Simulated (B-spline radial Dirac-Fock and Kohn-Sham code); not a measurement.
## Magnetic form factor of the 3d shell of Ds⁸⁵⁺

System: the Ds⁸⁵⁺ ion, configuration [Ar] 3d7 (predicted ground configuration).

Method: Dirac-Fock orbitals of the configuration average with a finite nucleus. Computed with a radial B-spline solver. ⟨j_K⟩ is the integral of the 3d radial density with the spherical Bessel function j_K(4πsr), s = sin θ/λ.

| s (Å⁻¹) | ⟨j0⟩ | ⟨j2⟩ | ⟨j4⟩ |
| --- | --- | --- | --- |
| 0 | 1.0000 | 0.0000 | 0.0000 |
| 0.05 | 0.9998 | 0.0001 | 0.0000 |
| 0.1 | 0.9991 | 0.0004 | 0.0000 |
| 0.15 | 0.9979 | 0.0009 | 0.0000 |
| 0.2 | 0.9962 | 0.0015 | 0.0000 |
| 0.25 | 0.9941 | 0.0024 | 0.0000 |
| 0.3 | 0.9915 | 0.0034 | 0.0000 |
| 0.35 | 0.9885 | 0.0046 | 0.0000 |
| 0.4 | 0.9850 | 0.0060 | 0.0000 |
| 0.45 | 0.9810 | 0.0076 | 0.0000 |
| 0.5 | 0.9766 | 0.0093 | 0.0000 |
| 0.6 | 0.9665 | 0.0133 | 0.0001 |
| 0.7 | 0.9547 | 0.0179 | 0.0001 |
| 0.8 | 0.9412 | 0.0232 | 0.0002 |
| 0.9 | 0.9262 | 0.0290 | 0.0004 |
| 1 | 0.9097 | 0.0354 | 0.0005 |
| 1.1 | 0.8918 | 0.0422 | 0.0008 |
| 1.2 | 0.8726 | 0.0495 | 0.0011 |
| 1.4 | 0.8307 | 0.0650 | 0.0019 |
| 1.6 | 0.7848 | 0.0816 | 0.0032 |

Radial moments of the shell: ⟨r²⟩ = 0.01285, ⟨r⁴⟩ = 0.0002777, ⟨r⁶⟩ = 9.065e-06 in powers of bohr.
